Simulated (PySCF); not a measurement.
H$_{5}$NO$_{3}$Si, singlet, geometry from GFN2-xTB; PySCF with PBE/6-31G, IEF-PCM(toluene).

The PySCF input:
```python
from pyscf import gto, scf, dft, solvent

mol = gto.M(
    atom='''
N     1.60142384   -0.55216377   -0.23355688
Si   -0.01584553    0.00617632   -0.00596552
O    -0.03966332    1.36178266    0.88511540
O    -0.71051353    0.36391750   -1.43717968
O    -0.84911248   -1.12149612    0.82986988
H     1.72991780   -1.44105165   -0.68793388
H     2.25004027    0.10953181   -0.62741978
H     0.21857874    1.29204204    1.79894336
H    -1.44001222    0.97740207   -1.44982216
H    -0.95233946   -1.99287887    0.46220329
''',
    basis='6-31g',
    verbose=4,
)

mf = dft.RKS(mol)
mf.xc = 'pbe'
mf = mf.PCM()
mf.with_solvent.method = 'IEF-PCM'
mf.with_solvent.eps = 2.3741
mf.kernel()
```

Output, abridged:

```
PySCF version 2.14.0

[INPUT] verbose = 4
[INPUT] num. atoms = 10
[INPUT] num. electrons = 50
[INPUT] charge = 0
[INPUT] spin (= nelec alpha-beta = 2S) = 0
[INPUT] symmetry False subgroup None
[INPUT] Mole.unit = angstrom
[INPUT] Symbol           X                Y                Z      unit          X                Y                Z       unit  Magmom
[INPUT]  1 N      1.601423840000  -0.552163770000  -0.233556880000 AA    3.026252466949  -1.043438301207  -0.441358537708 Bohr   0.0
[INPUT]  2 Si    -0.015845530000   0.006176320000  -0.005965520000 AA   -0.029943711999   0.011671553258  -0.011273198991 Bohr   0.0
[INPUT]  3 O     -0.039663320000   1.361782660000   0.885115400000 AA   -0.074952811991   2.573396268582   1.672625694635 Bohr   0.0
[INPUT]  4 O     -0.710513530000   0.363917500000  -1.437179680000 AA   -1.342675979498   0.687704406936  -2.715875986990 Bohr   0.0
[INPUT]  5 O     -0.849112480000  -1.121496120000   0.829869880000 AA   -1.604590036150  -2.119320516562   1.568226792226 Bohr   0.0
[INPUT]  6 H      1.729917800000  -1.441051650000  -0.687933880000 AA    3.269070860010  -2.723192949853  -1.300006625009 Bohr   0.0
[INPUT]  7 H      2.250040270000   0.109531810000  -0.627419780000 AA    4.251959879542   0.206985122828  -1.185651549335 Bohr   0.0
[INPUT]  8 H      0.218578740000   1.292042040000   1.798943360000 AA    0.413053955253   2.441605597024   3.399510264005 Bohr   0.0
[INPUT]  9 H     -1.440012220000   0.977402070000  -1.449822160000 AA   -2.721228711827   1.847022225883  -2.739766811725 Bohr   0.0
[INPUT] 10 H     -0.952339460000  -1.992878870000   0.462203290000 AA   -1.799660757016  -3.765995263733   0.873437631973 Bohr   0.0

nuclear repulsion = 267.964019683924
number of shells = 37
number of NR pGTOs = 154
number of NR cGTOs = 59
basis = 6-31g
ecp = {}

******** <class 'pyscf.solvent._attach_solvent.PCMRKS'> ********
method = PCMRKS
initial guess = minao
damping factor = 0
level_shift factor = 0
DIIS = <class 'pyscf.scf.diis.CDIIS'>
diis_start_cycle = 1
diis_space = 8
diis_damp = 0
SCF conv_tol = 1e-09
SCF conv_tol_grad = None
SCF max_cycles = 50
direct_scf = True
direct_scf_tol = 1e-13
XC library pyscf.dft.libxc version 7.1.2
    S. Lehtola, C. Steigemann, M. J. T. Oliveira, and M. A. L. Marques,  SoftwareX 7, 1–5 (2018)
XC functionals = pbe
    J. P. Perdew, K. Burke, and M. Ernzerhof,  Phys. Rev. Lett. 77, 3865 (1996)
    J. P. Perdew, K. Burke, and M. Ernzerhof,  Phys. Rev. Lett. 78, 1396 (1997)
    J. P. Perdew, K. Burke, and M. Ernzerhof,  Phys. Rev. Lett. 77, 3865 (1996)
    J. P. Perdew, K. Burke, and M. Ernzerhof,  Phys. Rev. Lett. 78, 1396 (1997)
radial grids:
    Treutler-Ahlrichs [JCP 102, 346 (1995); DOI:10.1063/1.469408] (M4) radial grids

becke partition: Becke, JCP 88, 2547 (1988); DOI:10.1063/1.454033
pruning grids: <function nwchem_prune>
grids dens level: 3
symmetrized grids: False
atomic radii adjust function: <function treutler_atomic_radii_adjust>
small_rho_cutoff = 0
******** <class 'pyscf.solvent.pcm.PCM'> (In testing) ********

WARN: PCM is an experimental feature. It is still in testing.
Features and APIs may be changed in the future.

lebedev_order = 29 (302 grids per sphere)
eps = 2.3741
frozen = False
Set gradient conv threshold to 3.16228e-05
Initial guess from minao.
tot grids = 124368
PCM E_diel = -0.000219867441601637
Solvent Energy = -0.000219867441601637
init E= -573.135906720873
  HOMO = -0.31666287575163  LUMO = -0.0342399495593524  gap/eV = 7.68512
PCM E_diel = -0.0191131696919783
Solvent Energy = -0.0191131696919783
cycle= 1 E= -572.079941595978  delta_E= 1.06  |g|= 1.38  |ddm|= 2.99
  HOMO = -0.0641142247992417  LUMO = 0.0604276466626177  gap/eV = 3.38896
PCM E_diel = -0.00511158694891739
Solvent Energy = -0.00511158694891739
cycle= 2 E= -571.294846034409  delta_E= 0.785  |g|=  2.4  |ddm|= 3.18
  HOMO = -0.200214661777574  LUMO = 0.00124360442600602  gap/eV = 5.48196
PCM E_diel = -0.0129414995166476
Solvent Energy = -0.0129414995166476
cycle= 3 E= -572.443787335883  delta_E= -1.15  |g|= 0.144  |ddm|= 2.25
  HOMO = -0.228967308571639  LUMO = 0.00318777192636244  gap/eV = 6.31726
PCM E_diel = -0.0126079562268996
Solvent Energy = -0.0126079562268996
cycle= 4 E= -572.445422313118  delta_E= -0.00163  |g|= 0.118  |ddm|= 0.227
  HOMO = -0.214532440350758  LUMO = 0.00559928779880514  gap/eV = 5.99009
PCM E_diel = -0.0125174106618405
Solvent Energy = -0.0125174106618405
cycle= 5 E= -572.44846076338  delta_E= -0.00304  |g|= 0.00457  |ddm|= 0.0903
  HOMO = -0.214128885968369  LUMO = 0.00519027705492681  gap/eV = 5.96798
PCM E_diel = -0.012543212280719
Solvent Energy = -0.012543212280719
cycle= 6 E= -572.448465895746  delta_E= -5.13e-06  |g|= 0.00208  |ddm|= 0.00841
  HOMO = -0.214071990304378  LUMO = 0.00519514919537922  gap/eV = 5.96656
PCM E_diel = -0.0125413541738377
Solvent Energy = -0.0125413541738377
cycle= 7 E= -572.448466663901  delta_E= -7.68e-07  |g|= 0.000886  |ddm|= 0.00234
  HOMO = -0.214060934513985  LUMO = 0.00520772390437485  gap/eV = 5.96660
PCM E_diel = -0.0125400701691639
Solvent Energy = -0.0125400701691639
cycle= 8 E= -572.448466819496  delta_E= -1.56e-07  |g|= 0.00011  |ddm|= 0.000897
  HOMO = -0.21408085166177  LUMO = 0.00519901806036804  gap/eV = 5.96691
PCM E_diel = -0.0125407957311379
Solvent Energy = -0.0125407957311379
cycle= 9 E= -572.44846682234  delta_E= -2.84e-09  |g|= 4.07e-05  |ddm|= 0.000157
  HOMO = -0.214081639921989  LUMO = 0.00519865137803888  gap/eV = 5.96692
PCM E_diel = -0.0125408056760747
Solvent Energy = -0.0125408056760747
cycle= 10 E= -572.448466822611  delta_E= -2.71e-10  |g|= 1.53e-05  |ddm|= 4.21e-05
  HOMO = -0.214081237822583  LUMO = 0.0051985901578544  gap/eV = 5.96691
PCM E_diel = -0.0125408505486413
Solvent Energy = -0.0125408505486413
Extra cycle  E= -572.448466822474  delta_E= 1.37e-10  |g|= 3.13e-05  |ddm|= 3.61e-05
converged SCF energy = -572.448466822474
```
